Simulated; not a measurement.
All-electron atom: Ne3+ in [He] 2s2 2p3. Calculated with a radial shooting solver on a logarithmic mesh with Libxc functionals: scalar-relativistic Kohn-Sham, PBE, spin-unpolarised, spherical densities, point nucleus.

Normalised radial functions P(r) = r R(r), r in bohr:

```
   r/bohr * 1s (the largest magnitude, 2.27, reaches the edge; | marks zero)
  0.01116 |              *
  0.01239 |               *
  0.01363 |                 *
  0.01513 |                  *
  0.01665 |                    *
  0.01848 |                      *
  0.02034 |                        *
  0.02257 |                          *
  0.02484 |                            *
  0.02757 |                              *
  0.03035 |                                *
  0.03367 |                                   *
  0.03706 |                                     *
  0.04113 |                                       *
  0.04563 |                                          *
  0.05023 |                                            *
  0.05574 |                                              *
  0.06135 |                                                *
  0.06808 |                                                  *
  0.07494 |                                                    *
  0.08315 |                                                     *
  0.09153 |                                                      *
   0.1016 |                                                      *
   0.1118 |                                                      *
    0.124 |                                                     *
   0.1365 |                                                    *
   0.1515 |                                                  *
   0.1668 |                                               *
   0.1851 |                                            *
   0.2037 |                                        *
    0.226 |                                    *
   0.2488 |                                *
   0.2761 |                           *
   0.3039 |                       *
   0.3372 |                   *
   0.3741 |              *
   0.4118 |           *
    0.457 |        *
    0.503 |     *
   0.5582 |   *
   0.6144 |  *
   0.6817 | *
   0.7504 |*
   0.8327 |*
   0.9166 *
    1.017 *
    1.119 *
    1.242 *
    1.367 *
    1.517 *
     1.67 *
    1.853 *
     2.04 *
    2.263 *
    2.491 *
    2.765 *
```

1s: eigenvalue -914.56 eV, 0 radial nodes, <r> = 0.158 bohr, 90 % of the charge inside 0.282 bohr.

The calculation behind this took 0.05 s of wall time on one thread (processor not recorded).
